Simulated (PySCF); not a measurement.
Intended: C₄H₁₀AlO₂ (SMILES CC[O][Al+][O]CC), charge +1, singlet, at a GFN2-xTB geometry (such geometries of metal compounds can be far from the true shape), PBE0/STO-3G (PySCF).

Here is a job for PySCF.
```python
from pyscf import gto, scf, dft

mol = gto.M(
    atom='''
Al   -0.00822737    0.03794506   -0.00287840
O    -1.59769997   -0.27851310   -0.17899019
C    -2.64904094   -0.64359554    0.72362310
C    -2.25755280   -0.30057136    2.14420338
H    -2.83967804   -1.71337710    0.60644694
H    -2.17390254    0.78102768    2.26409564
H    -2.97163523   -0.68578690    2.86928355
H    -1.27488114   -0.76096394    2.34600586
O     1.56413623    0.43331083    0.16724772
C     2.70016484    0.40780944   -0.70573709
C     2.24673363    0.35046993   -2.14798853
H     3.25408716    1.32792305   -0.49921614
H     3.31076948   -0.45932158   -0.44163272
H     1.72877774    1.27191146   -2.41982527
H     3.07837069    0.19351730   -2.83194150
H     1.54777271   -0.49762641   -2.25053307
''',
    basis='sto-3g',
    charge=1,
    verbose=4,
)

mf = dft.RKS(mol)
mf.xc = 'pbe0'
mf.kernel()
```

It wrote (shortened):

```
Traceback (most recent call last):
  File "input.py", line 3, in <module>
  File "site-packages/pyscf/gto/mole.py", line 119, in M
  File "site-packages/pyscf/gto/mole.py", line 2604, in build
  File "site-packages/pyscf/gto/mole.py", line 2392, in nelec
RuntimeError: Electron number 61 and spin 0 are not consistent
Note mol.spin = 2S = Nalpha - Nbeta, not 2S+1
```

Q: Why isn't this the intended calculation, and what should change?

A: The line of atom 5 (H) was lost. The program stops before any SCF cycle: `RuntimeError: Electron number 61 and spin 0 are not consistent`. Mend: put the missing hydrogen line back.
```diff
+H    -3.52604352   -0.07364592    0.40407054
```
The mended run converges to -543.87766 Eh.
